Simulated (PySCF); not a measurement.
A GIAO shielding run with PySCF 2.14 (density fitting, scalar relativity only through the core potential, gas phase) on `CC#[N]->[In]([Cl])([Cl])[Cl]`, C2H3Cl3InN:

```
$ OMP_NUM_THREADS=1 python probes_run.py task.json out

{"job": {"kind": "nmr", "xc": "PBE0", "basis": {"default": "pcSseg-1", "In": "def2-TZVP"}}, "charge": 0, "multiplicity": 1}
In     0.191012     0.042167    -2.545042
N      0.084352     0.013783    -0.230311
C     -0.013069    -0.016128     0.916565
C     -0.142292    -0.056056     2.354959
H     -1.205935    -0.119378     2.626203
H      0.289270     0.856147     2.790916
H      0.385730    -0.935928     2.749275
Cl     2.516312     0.064868    -2.823483
Cl    -0.999473     2.021197    -2.913273
Cl    -0.981246    -1.947421    -2.921389
```

Hardware: 1 thread of an Arm Neoverse V1, shared host. The job also computes population analyses, field gradients.

Problem. How large is the calculation?

Solution. 94 electrons, 188 basis functions and 1020 auxiliary functions.

Problem. How long does it take, and how much memory does it need?

Solution. 36 s of wall time, with 14 SCF cycles and 5 response iterations; peak memory 1.1 GiB. Times on a shared host scatter by some tens of per cent.

Problem. And these other runs on the same molecule and hardware: GIAO shielding at wB97X-D/pcSseg-1 (def2-TZVP on In)?

Solution. wB97X-D/pcSseg-1 (def2-TZVP on In): 188 functions, 38 s.
